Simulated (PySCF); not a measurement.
Input for PySCF, for the radical CH2–CH(OH)–CH3 with one C–H bond of its CH2 group stretched to 1.6 times its length:
```python
from pyscf import gto, scf, dft

mol = gto.Mole()
mol.atom = '''
    O    -0.05892672    1.35633054   -0.11322781
    C    -0.02863471    0.02565496    0.35439911
    H     0.82063304    1.73921461   -0.02733603
    H     0.14012484    0.02515463    1.45324908
    C    -1.32028118   -0.61414156    0.06029069
    C     1.14796001   -0.75883329   -0.27258888
    H     1.05098018   -0.75215105   -1.35533659
    H    -2.46766214    0.20709751   -0.90820414
    H     2.09748678   -0.30189391    0.00291482
    H    -1.53264840   -1.58991250    0.44633478
    H     1.13796680   -1.78626957    0.07840942
'''
mol.basis = 'sto-3g'
mol.spin = 1
mol.verbose = 4
mol.build()

mf = dft.UKS(mol)
mf.xc = 'camb3lyp'
mf.kernel()
```

Task: Predict the nuclear repulsion energy from CAMB3LYP/STO-3G (PySCF).

Result: 125.2029 Eh

Task: What <S^2> does CAMB3LYP/STO-3G give?

Result: 0.806

Task: What is the computed number of basis functions (CAMB3LYP/STO-3G)?

Result: 27

Task: Predict the dipole moment from CAMB3LYP/STO-3G.

Result: 1.57 D

Task: What total energy does CAMB3LYP/STO-3G give?

Result: -190.9497 Eh

These values belong to the state on which the SCF converged, which isn't shown to be the lowest.
